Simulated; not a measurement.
Stepwise reaction of `C[SiH](N)[SiH2]N` with hydrogen fluoride, as a gas-phase model of exchange steps in deposition or etching. ΔE in kJ/mol.

Gas-phase electronic energies from the program, PBE0-D4/def2-TZVP geometries. CCSD(T)/CBS is the MP2 limit (def2-TZVPP, def2-QZVPP) plus CCSD(T) − MP2 in def2-TZVPP, frozen cores. This one scheme is used for every species. DFT in def2-TZVPP. B3LYP here is the variant with VWN-RPA as its local correlation; programs differ in this. Each species was taken in one conformer, which may not be the lowest.

```
step                                             reaction  PBE-D4  B3LYP-D4  ωB97M-V  CCSD(T)/CBS
   2  `C[SiH](F)[SiH2]N` + H–F → `C[SiH](F)[SiH2]F` + NH₃   -78.3     -85.0    -83.6        -80.7
```

Question: Give the row of step 1, `C[SiH](N)[SiH2]N` + H–F → `C[SiH](F)[SiH2]N` + NH₃. (An estimate is asked.)

Answer: the program gave:
```tsv
step	reaction	PBE-D4	B3LYP-D4	ωB97M-V	CCSD(T)/CBS
1	`C[SiH](N)[SiH2]N` + H–F → `C[SiH](F)[SiH2]N` + NH₃	-81.2	-88.1	-86.2	-83.7
```

Question: By hand: ΔE of the 2 steps together at CCSD(T)/CBS.

Answer: (-83.7) + (-80.7) = -164.4 kJ/mol, or -82.2 kJ/mol a step.

In ΔE the steps differ by no more than 3.0 kJ/mol. All are downhill at CCSD(T)/CBS. PBE-D4 differs from CCSD(T)/CBS by 2.4 to 2.5 kJ/mol a step. Isolated molecules leave out the surface, adducts and barriers. Largest T1 diagnostic: 0.012.

Wall-clock times of runs on species here (2 to 15 atoms): PBE-D4/def2-TZVPP single point (5 runs), 0.2 to 3.4 s each on 2 to 4 threads, plus one NVIDIA H100 GPU for one of the runs; PBE0-D4/def2-TZVP vibrational analysis (4 runs), 1.2 s to 3.1 min each on 2 to 4 threads. They ran on AMD EPYC 7R13 or Arm Neoverse V1 (where recorded). Some hosts and some GPUs were shared, and the program was a development build.
